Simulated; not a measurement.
Values are calculated unless marked as measured or tabulated.
All-electron atom: Rn19+ in [Kr] 4d10 4f14 5s2 5p5.

Level of theory: scalar-relativistic Kohn-Sham, PBE, spin-polarised, spherical densities, finite nucleus; open shells are filled with parallel spins first (spin-orbit coupling, left out, can overturn this in heavy ions); Fermi nuclear charge, rms radius 5.6915 fm (a radial shooting solver on a logarithmic mesh with Libxc functionals).

Energy parts (eV):
| part | energy |
|---|---|
| total | -637284.34 |
| kinetic | 730734.14 |
| electron-nucleus | -1570044.56 |
| Hartree | 213004.09 |
| exchange-correlation | -10978.02 |

Orbitals (lengths in bohr, moments of r in powers of bohr; <r^-3> diverges for s and p1/2; r(90%) holds 90 % of the orbital's charge):
orbital,occ.,eigenvalue (eV),r(90%),<r^-3>,<r^2>
1s up,1,-98983.67,0.0277,-,0.0003153
1s down,1,-98983.43,0.0277,-,0.0003153
2s up,1,-18377.71,0.0985,-,0.004752
2s down,1,-18377.58,0.0985,-,0.004752
2p up,3,-15656.10,0.0947,35850,0.004117
2p down,3,-15655.90,0.0947,35850,0.004117
3s up,1,-4823.028,0.239,-,0.03044
3s down,1,-4822.875,0.239,-,0.03044
3p up,3,-4052.772,0.248,8484,0.03191
3p down,3,-4052.599,0.248,8483,0.03191
3d up,5,-3314.260,0.233,997.6,0.02645
3d down,5,-3314.091,0.233,997.6,0.02645
4s up,1,-1461.648,0.509,-,0.1426
4s down,1,-1461.370,0.508,-,0.1425
4p up,3,-1208.284,0.549,2164,0.1637
4p down,3,-1207.989,0.549,2164,0.1636
4d up,5,-929.7545,0.585,229.4,0.1797
4d down,5,-929.4106,0.585,229.5,0.1795
4f up,7,-626.0889,0.619,49.73,0.1855
4f down,7,-625.6808,0.618,49.80,0.1851
5s up,1,-585.4861,1.02,-,0.5863
5s down,1,-583.7156,1.02,-,0.5858
5p up,3,-502.2629,1.11,565.5,0.7009
5p down,2,-500.4031,1.11,566.1,0.7013

The highest occupied level is 5p down at -500.40 eV. The electron density at the nucleus is 4.094e+06 e/bohr^3 (large components only). Spin moment in Bohr magnetons: 1. The density falls to 0.001 e/bohr^3 at r = 1.75 bohr. Summed over all electrons, <r^2> = 10.89 bohr^2, which gives a Langevin (diamagnetic) susceptibility term of -8.62 x 10^-6 cm^3/mol. The spin density at the nucleus is -13.40 e/bohr^3 (1s -5.99, 2s 1.76, 3s 2.33, 4s 1.33, 5s -12.84). For comparison, the ionisation energy in NIST's Atomic Spectra Database is 520 eV (theoretical). In exact Kohn-Sham theory the highest level is minus the ionisation energy, but local and semilocal functionals leave it too shallow, through self-interaction and a potential that decays too fast; potentials with the right tail come closer.

Time and hardware: the run behind this took 0.24 s of wall time on one thread (processor not recorded).
